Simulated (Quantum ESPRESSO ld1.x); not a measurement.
Values are calculated unless marked as measured or tabulated.
Np10+, 83 electrons, occupied as [Hg] 5f1 6p2 (the NIST ground configuration).

Level of theory: Dirac Kohn-Sham, LDA (Slater exchange, Perdew-Zunger correlation), spin-unpolarised, spherical densities, point nucleus; open shells are shared between the two j in proportion to 2j + 1 (ld1.x of Quantum ESPRESSO 7.5).

Energy parts (Ry):
total: -57681.78
kinetic: 71218.78
electron-nucleus: -148527.85
Hartree: 20564.00
exchange-correlation: -936.71

Orbitals (lengths in bohr, moments of r in powers of bohr; r(max) is where P^2 peaks; r(90%) holds 90 % of the orbital's charge):
orbital      occ.  eigenvalue (Ry)      <r>   <1/r>  r(max)  r(90%)
1s1/2           2         -8746.36  0.01343   125.4  0.0079  0.0249
2s1/2           2         -1649.16  0.05558   31.76   0.048  0.0880
2p1/2           2         -1591.15  0.04495   31.64   0.035  0.0762
2p3/2           4         -1294.36  0.05532   23.07   0.043  0.0899
3s1/2           2         -425.962   0.1448   11.53   0.135   0.214
3p1/2           2         -399.619   0.1360   11.42   0.125   0.206
3p3/2           4         -331.042   0.1546   9.154   0.142   0.232
3d3/2           4         -289.520   0.1332   9.061   0.110   0.207
3d5/2           6         -275.689   0.1387   8.608   0.115   0.214
4s1/2           2         -117.281   0.3144   4.946   0.300   0.451
4p1/2           2         -105.393   0.3125   4.832   0.295   0.453
4p3/2           4         -87.3778   0.3494   4.049   0.330   0.505
4d3/2           4         -68.5046   0.3455   3.872   0.317   0.512
4d5/2           6         -65.2018   0.3565   3.713   0.327   0.527
4f5/2           6         -40.3702   0.3443   3.453   0.279   0.533
4f7/2           8         -39.4997   0.3497   3.394   0.281   0.541
5s1/2           2         -34.4986   0.6499   2.216   0.621   0.917
5p1/2           2         -29.8141   0.6741   2.106   0.636   0.958
5p3/2           4         -25.3882   0.7502   1.819   0.706    1.06
5d3/2           4         -18.4722   0.8264   1.614   0.758    1.19
5d5/2           6         -17.7905   0.8510   1.557   0.783    1.23
5f5/2    0.428571         -10.1778    1.082   1.186   0.941    1.62
5f7/2    0.571429         -10.0663    1.095   1.169   0.949    1.64
6s1/2           2         -13.1271    1.307   1.037    1.26    1.82
6p1/2    0.666667         -11.5015    1.396  0.9639    1.34    1.95
6p3/2     1.33333         -10.3956    1.527  0.8640    1.47    2.13

The highest occupied level is 5f7/2 at -136.96 eV. Summed over all electrons, <r^2> = 27.38 bohr^2, which gives a Langevin (diamagnetic) susceptibility term of -21.7 x 10^-6 cm^3/mol. For comparison, the ionisation energy in NIST's Atomic Spectra Database is 151 eV (theoretical). In exact Kohn-Sham theory the highest level is minus the ionisation energy; the functional's error, spin-orbit coupling or QED terms that a run lacks, the filling of open shells and the uncertainty of a tabulated value can all part the two. The density falls to 0.001 e/bohr^3 at r = 2.73 bohr.

Beside tabulated values, note that spin-unpolarised runs miss the spin-polarisation part of the exchange energy of open shells.

Time and hardware: the calculation behind this took 1 s on one thread (processor not recorded).
